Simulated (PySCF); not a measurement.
A species of formula C3H9As has this rotational fingerprint, computed with PBE0-D3(BJ)/def2-SVP geometry optimisation, gas phase in PySCF 2.14.0:

| Property | Result |
| --- | --- |
| Rotational constants | A = 4714, B = 4712, C = 3423 MHz |
| Dipole components | \|μa\| = 0.00 D, \|μb\| = 0.00 D, \|μc\| = 1.03 D |
| Inertial defect | -66.83 u·Å² |
| κ | 1.00 |

Task: Which structure is it? (One computed conformer of each.)
A. trimethyl arsine, `C[As](C)C`
B. `[CH3:1][CH2:2][AsH:3][CH3:4]` with C1–C2–As3–C4 -168°
C. `[CH3:1][CH:2]([CH3:3])[AsH2:4]` with C1–C2–As4–H 44° and -49°
D. `[CH3:1][CH2:2][CH2:3][AsH2:4]` with C1–C2–C3–As4 64°, C2–C3–As4–H 162° and 69°

Result: A. It is C[As](C)C. The candidates at the same level (rigid rotor, commonest isotopes):

| SMILES | A (MHz) | B (MHz) | C (MHz) | μa (D) | μb (D) | μc (D) | Δ (u·Å²) | point group | rotor |
| --- | --- | --- | --- | --- | --- | --- | --- | --- | --- |
| CC(C)[AsH2] | 7557 | 2760 | 2199 | 1.08 | 0.30 | 0.07 | -20.11 | – | asymmetric top |
| CCC[AsH2] | 10205 | 2183 | 1955 | 0.77 | 0.81 | 0.04 | -22.50 | C1 | near-prolate asymmetric top |
| C[As](C)C | 4714 | 4712 | 3423 | 0.00 | 0.00 | 1.03 | -66.83 | – | – |
| CC[AsH]C | 9992 | 2676 | 2251 | 0.17 | 1.09 | 0.23 | -14.93 | C1 | asymmetric top |

`CCC[AsH2]` has A 116 % too high; `CC[AsH]C` has A 112 % too high; `CC(C)[AsH2]` has A 60 % too high. No structure here is proved a minimum.

Timing: 4 timed runs behind this (PBE0-D3(BJ)/def2-SVP geometry optimisation; inputs of 13 atoms) took 17 to 42 s of wall time each, on one thread of Arm Neoverse V2 (where recorded). Some hosts were shared with other jobs.
